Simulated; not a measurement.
Results of a calculation; reference values are marked as such.
Exchange energies: the exact (Fock) value of the Kohn-Sham orbitals and density-functional approximations, in hartree. Species: Cu [Ar] 3d10 4s1; At2+ [Hg] 6p3. Code: a radial shooting solver on a logarithmic mesh with Libxc functionals. Model: non-relativistic Kohn-Sham, PBE, spin-polarised, spherical densities, point nucleus. Every spin shell is full or empty, so the densities are truly spherical. Functionals are evaluated on that one density, not self-consistently.

functional        Cu      At2+
exact       -65.5486  -379.775
LDA          -61.865   -365.59
B88          -65.911   -379.89
PBE          -65.590   -378.36
revPBE       -65.737   -378.67
PW91         -65.878   -379.82
OPTX         -66.279   -387.11
AM05         -62.223   -366.30
SOGGA        -64.050   -372.96
B86b         -65.929   -379.63
G96          -66.051   -381.43
APBE         -66.193   -380.54
TPSS         -65.855   -377.98
SCAN         -65.936   -379.86
MS2          -65.604   -377.13
TASK         -63.977   -372.97

Run times: of two timed runs behind this, the shorter needed 0.19 s of wall time and the longer 0.29 s, on one thread (processor not recorded).
